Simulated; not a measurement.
Geometry (Å), basis cc-pVTZ:
```xyz
4

F     -1.05857    -0.21561     0.02077
C      0.00212     0.41286    -0.01272
F      1.05629    -0.22733    -0.00713
H      0.00776     1.50929    -0.04648
```

Output of a run of the program:

```
Functional definition: PBE
integrals: 0.05 GiB planned
642 factors; integrals over basis functions are off by at most 1.3e-3 eV
mean field: 0.29 GiB planned
mean field evaluation 1: about -6465.6266 eV, gradient 7.6e1 eV
mean field evaluation 2: about -6465.6179 eV, gradient 7.6e1 eV
mean field evaluation 4: about -6471.6901 eV, gradient 2.1e1 eV
mean field evaluation 8: about -6472.5140 eV, gradient 2.1e-1 eV
mean field evaluation 16: about -6472.5141 eV, gradient 2.8e-6 eV
mean field -6472.51406284 eV, -237.8605045816 hartree, gradient 2.8e-6 eV, S^2 0.000000; 0 other end points of the search recorded, 0 dependent functions left out
3 core orbitals not correlated
reference -6449.41303760 eV, -237.0115575627 hartree; 9, 9 occupied and 92, 92 virtual orbitals, 642 factors
Total energy: -6475.87869514 eV, -237.9841525380 hartree
```

Write an input that produces this run.

Several could match; the one computed here: 
Input:
```yaml
crystal:
  periodic: [false, false, false]
  atoms:
    - {symbol: F, position_ang: [-1.05857075, -0.21560565, 0.02076994]}
    - {symbol: C, position_ang: [0.00212202, 0.41286249, -0.01271567]}
    - {symbol: F, position_ang: [1.05629413, -0.22733482, -0.00712790]}
    - {symbol: H, position_ang: [0.00775742, 1.50928936, -0.04648432]}
basis:
  gaussian:
    orbitals: cc-pVTZ
hamiltonian:
  xc: pbe
total_charge: 1
magnetization: {spin_polarized: false}
correlation: {method: rpa, electrons: outside_noble_gas}
```
